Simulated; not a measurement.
Results of a calculation; reference values are marked as such.
Species: Co I. Configuration: [Ar] 3d7 4s2 (the NIST ground configuration).

Code: a radial shooting solver on a logarithmic mesh with Libxc functionals. Model: scalar-relativistic Kohn-Sham, RPBE, spin-polarised, spherical densities, finite nucleus; open shells are filled with parallel spins first; Fermi nuclear charge, rms radius 3.7875 fm.

Energy parts (eV):
total: -37916.879
kinetic: 38406.521
electron-nucleus: -90826.784
Hartree: 16125.496
exchange-correlation: -1622.112

Orbitals (lengths in bohr, moments of r in powers of bohr; r(90%) holds 90 % of the orbital's charge):
orbital  occ.  eigenvalue (eV)     <r^2>  r(90%)   <1/r>
1s up       1        -7593.658  0.004245   0.100   27.04
1s down     1        -7593.664  0.004245   0.100   27.04
2s up       1        -899.5773   0.07708   0.396   5.813
2s down     1        -898.0535   0.07688   0.395   5.820
2p up       3        -770.0671   0.06223   0.369   5.702
2p down     3        -768.9285   0.06203   0.368   5.708
3s up       1        -103.8471    0.6895    1.16   1.835
3s down     1        -100.5378    0.6934    1.16   1.828
3p up       3         -66.9875    0.7830    1.26   1.690
3p down     3         -63.7308    0.7913    1.26   1.682
3d up       5          -9.3749     1.469    1.83   1.300
3d down     2          -6.4470     1.724    2.00   1.255
4s up       1          -5.6435     9.545    4.40  0.4581
4s down     1          -5.1030     10.47    4.61  0.4347
4p up       0          -1.3521     23.60    7.11  0.2977
4p down     0          -1.2033     26.82    7.59  0.2778

The highest occupied level is 4s down at -5.103 eV. For comparison, the ionisation energy in NIST's Atomic Spectra Database is 7.881 eV (measured). In exact Kohn-Sham theory the highest level is minus the ionisation energy, but local and semilocal functionals leave it too shallow, through self-interaction and a potential that decays too fast; potentials with the right tail come closer. The density falls to 0.001 e/bohr^3 at r = 4.39 bohr. Summed over all electrons, <r^2> = 37.45 bohr^2, which gives a Langevin (diamagnetic) susceptibility term of -29.7 x 10^-6 cm^3/mol.

Run on one thread of a shared host, so times are rough (Arm Neoverse N1): 0.27 s of CPU time, 0.27 s wall, 17 iterations on 2437 mesh points.
